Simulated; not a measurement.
`[F][AlH][CH](F)[SiH3]` + `BO` → `OBC(F)[SiH3]` + `[F][AlH2]`  (formal exchange of groups at a C–Al bond)

Isolated molecules relaxed with PBE0-D4/def2-TZVP; ΔE leaves out vibrations. CCSD(T)/CBS is the MP2 limit (def2-TZVPP, def2-QZVPP) plus CCSD(T) − MP2 in def2-TZVPP, frozen cores. This one scheme is used for every species. DFT in def2-TZVPP. Each species was taken in one conformer, which may not be the lowest.

| species | B2PLYP energy (Eh) |
| --- | --- |
| `[F][AlH][CH](F)[SiH3]` | -772.51432 |
| `BO` | -101.87466 |
| `OBC(F)[SiH3]` | -530.98058 |
| `[F][AlH2]` | -343.41532 |

Work out ΔE.

ΔE = (-530.98058) + (-343.41532) − (-772.51432) − (-101.87466) = -0.00692 Eh = -18.2 kJ/mol. CCSD(T)/CBS gives -18.3 kJ/mol.

Largest T1 diagnostic among the species: 0.014.

In def2-TZVPP, CCSD(T) changes the Hartree–Fock value by +5.4 kJ/mol (the triples alone add +1.0 kJ/mol) and MP2 changes it by +6.0 kJ/mol. From PBE to PBE0 (25 % exact exchange), in def2-TZVPP and without D4, ΔE moves by −3.2 kJ/mol.

Wall-clock times of runs on species here: CCSD(T)/def2-TZVPP single point (4 runs), 0.6 s to 2.3 min each. They ran on 2 to 4 threads of Arm Neoverse V1 or Arm Neoverse V2 (where recorded). Some shared hosts; development build.
